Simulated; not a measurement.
Results of a calculation; reference values are marked as such.
Lr3+, 100 electrons, occupied as [Rn] 5f14. Code: a radial shooting solver on a logarithmic mesh with Libxc functionals. Model: non-relativistic Kohn-Sham, TPSS, spin-polarised, spherical densities, point nucleus; meta-GGA in the generalised Kohn-Sham scheme; relativity is left out, which matters for an element this heavy.

Radial electron density D(r) = 4 pi r^2 rho(r):

| r (bohr) | D(r) (e/bohr) |
|---|---|
| 0.0005645 | 2.823 |
| 0.0006572 | 3.754 |
| 0.000759 | 4.903 |
| 0.0008766 | 6.382 |
| 0.00102 | 8.397 |
| 0.001179 | 10.84 |
| 0.001361 | 13.93 |
| 0.001584 | 18.03 |
| 0.00183 | 22.86 |
| 0.002113 | 28.76 |
| 0.00246 | 36.30 |
| 0.002841 | 44.77 |
| 0.003308 | 55.14 |
| 0.00382 | 66.23 |
| 0.004412 | 78.29 |
| 0.005136 | 91.58 |
| 0.005931 | 104.0 |
| 0.00685 | 115.4 |
| 0.007975 | 125.3 |
| 0.00921 | 131.6 |
| 0.01064 | 134.3 |
| 0.01238 | 133.5 |
| 0.0143 | 130.3 |
| 0.01651 | 126.7 |
| 0.01923 | 125.7 |
| 0.0222 | 130.1 |
| 0.02564 | 141.2 |
| 0.02985 | 159.0 |
| 0.03448 | 177.4 |
| 0.03982 | 191.3 |
| 0.04635 | 195.6 |
| 0.05353 | 189.1 |
| 0.06232 | 177.1 |
| 0.07197 | 170.5 |
| 0.08312 | 175.0 |
| 0.09676 | 188.0 |
| 0.1117 | 195.6 |
| 0.1291 | 187.0 |
| 0.1502 | 162.7 |
| 0.1735 | 141.9 |
| 0.2004 | 138.3 |
| 0.2333 | 148.5 |
| 0.2694 | 149.9 |
| 0.3111 | 128.2 |
| 0.3622 | 89.91 |
| 0.4183 | 62.04 |
| 0.4831 | 54.19 |
| 0.5624 | 58.34 |
| 0.6495 | 58.62 |
| 0.7501 | 49.77 |
| 0.8733 | 36.05 |
| 1.009 | 25.29 |
| 1.174 | 18.08 |
| 1.356 | 13.58 |
| 1.566 | 9.755 |
| 1.823 | 6.090 |
| 2.105 | 3.302 |
| 2.431 | 1.474 |
| 2.831 | 0.5052 |
| 3.269 | 0.1454 |
| 3.775 | 0.03196 |
| 4.395 | 0.004595 |
| 5.076 | 0.0005063 |

D(r) has 5 maxima, at r = 0.0111, 0.0453, 0.113, 0.255, 0.609 bohr, and minima at 0.0185, 0.0731, 0.191, 0.479 bohr, inside which lie 1.89, 11.36, 31.44, 61.93 electrons.

Cost: the calculation behind this took 0.28 s (wall time) on one thread (processor not recorded).
